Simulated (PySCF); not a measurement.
Identify the compound

An unknown has the formula C6H4F2. Its calculated NMR data are:

¹H NMR (500 MHz, computed): δ 7.22 (m, 4H).

¹³C{¹H} NMR (computed): δ 168.6 (C, m), 122.7 (CH, m).

[PySCF 2.14.0 with density-fitted response routines: spin–spin couplings from B3LYP/pcJ-2 (spin–dipole term only in couplings to heteroatoms); coordinates at the PBE0-D3(BJ)/def2-TZVP level; shielding tensors at B97-2/pcSseg-2 (GIAO); rapidly exchanging positions averaged; non-relativistic Hamiltonian; one conformer; no solvent]

δ = σ(ref) − σ, references computed at the same level: TMS for ¹H, ¹³C.

Problem. Which of these isomers gave the spectra?
A. Fc1cccc(F)c1
B. Fc1ccc(F)cc1
C. Fc1ccccc1F

Solution. B. 

1. Rings plus π bonds: 4 (1 ring in the answer).
2. 2 carbon signals for 6 carbons: some carbons are equivalent by symmetry or fast rotation.
3. Carbon types of the structure: 2 × C, 4 × CH, which accounts for all hydrogens.
4. δC 168.6: aromatic carbon bearing fluorine; the electronegative substituent deshields the carbon that carries it.
5. δC 122.7: aromatic CH.
6. δH 7.22: hydrogen on an aromatic CH; it sits in the deshielding region of the aromatic ring current.

The others: Fc1ccccc1F would give 3 carbon signals, not 2; Fc1cccc(F)c1 would give 4 carbon signals, not 2.

C–F couplings over four or more bonds (about 3 Hz to the para carbon of a fluoroarene) are left out. Common functionals overestimate the size of one-bond C–F couplings by tens of Hz; these are unscaled. Multiplet labels drop couplings under 1 Hz and merge nearly equal ones. Couplings among chemically equivalent protons are left out too, so labels in AA′BB′ or AA′XX′ sets are apparent multiplicities. Shifts are as computed. Against solution values, carbons near 30 ppm lie about +3 ppm off and those near 130 ppm about +7 ppm. Of 1211 compounds with measured shifts, 218 miss one by over three times the rms of a fit or turn the order of signals round; such compounds aren't used in these exercises.

Wall-clock times with 12 atoms in the input: B97-2/pcSseg-2 NMR shielding (3 runs), 45 to 47 s each; B3LYP/pcJ-2 indirect spin-spin coupling, 1.8 min. They ran on 2 threads of various AMD EPYC and Intel Xeon processors. The times give a sense of scale, and aren't a controlled comparison. The hosts were shared with other jobs, which can slow a run.
